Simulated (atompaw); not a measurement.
## PBE PAW (atompaw) dataset for radium (Ra), non-relativistic all-electron reference.

```json
{"Element": "radium (Ra)", "Generator": "atompaw 4.2.0.5", "Type": "PAW", "Functional": "PBE", "Relativity": "non-relativistic", "Frozen core": "[Xe] 4f14 5d10 6s2", "Valence charge": "8", "Reference configuration": "6p6 6d0 7s1.5 7p0.5", "Partial waves": "7s (bound): rc 3.00 bohr; 7s channel at 0.4 Ry: rc 3.00 bohr; 6p (bound): rc 2.70 bohr; 7p (bound): rc 3.00 bohr; 6d (bound, empty): rc 3.00 bohr; 6d channel at 4.4 Ry: rc 3.00 bohr; 5f channel at 0.45 Ry: rc 3.00 bohr; 5f channel at 2.75 Ry: rc 3.00 bohr", "Local potential": "ultrasoft scheme with l = 4 at 0 Ry, radius 2.90 bohr", "Core correction": "smooth core density matched at 2.15 bohr", "Augmentation charge": "sinc compensation charge, radius 2.65 bohr; PAW radius 3.00 bohr; waves and projectors: custom rrkj gramschmidtortho"}
```

What the tests gave:

- Cutoffs needed: 10 Ry and 15 Ry (the cutoffs (Ry, on a coarse ladder) from which the occupation-weighted sum of valence levels, in a spherical-Bessel basis at the reference potential, stays within 10 and 1 mRy of its value at 400 Ry)
- Ghost test: ghost state, extra bound levels that the all-electron valence spectrum of the same l lacks: s at -30.3 eV; a true bound ghost makes a file unfit for plane-wave use (spherical-Bessel basis up to 400 Ry, 20 bohr box)
- Lowest eigenvalue of the overlap operator: 0.07 (p channel)
- Overlap eigenvalues printed by atompaw (projector basis): 0.0526, 0.14, 0.23, 0.634, 0.882, 2.67, 3.25, 6.1
- Share of each valence orbital outside the PAW sphere: 7s 93 %, 6p 11 %, 7p 96 %, 6d 57 %

Generation and tests took about 0.99 s on one core of a shared server CPU.
